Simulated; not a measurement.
Values are calculated unless marked as measured or tabulated.
All-electron atom: Co3+ in [Ne] 3s1.5 3p6 3d6.5 (fractional occupations, a model configuration).

Code: a radial shooting solver on a logarithmic mesh with Libxc functionals. Model: Dirac Kohn-Sham, BP86, spin-unpolarised, spherical densities, point nucleus; open shells fill j = l - 1/2 first.

Energy parts (eV):
total: -37813.406
kinetic: 38382.615
electron-nucleus: -89735.591
Hartree: 15136.542
exchange-correlation: -1596.971

Orbitals (lengths in bohr, moments of r in powers of bohr; r(max) is where P^2 peaks):
orbital  occ.  eigenvalue (eV)   r(max)       <r^4>  small-component weight
1s1/2       2        -7635.775  0.03677  0.00004634                9.45e-03
2s1/2       2        -939.3851   0.2131     0.01033                1.75e-03
2p1/2       2        -820.3612   0.1702    0.007586                1.74e-03
2p3/2       4        -805.5159   0.1727    0.007950                1.71e-03
3s1/2     1.5        -141.3932   0.6668      0.7425                3.90e-04
3p1/2       2        -105.6965   0.6705      0.9675                3.49e-04
3p3/2       4        -103.7949   0.6778       1.012                3.43e-04
3d3/2       4         -45.8979   0.6520       2.700                2.43e-04
3d5/2     2.5         -45.6746   0.6544       2.742                2.41e-04

The highest occupied level is 3d5/2 at -45.675 eV. The density falls to 0.001 e/bohr^3 at r = 2.71 bohr.

Run time: the calculation behind this took 0.13 s of wall time on one thread (processor not recorded).
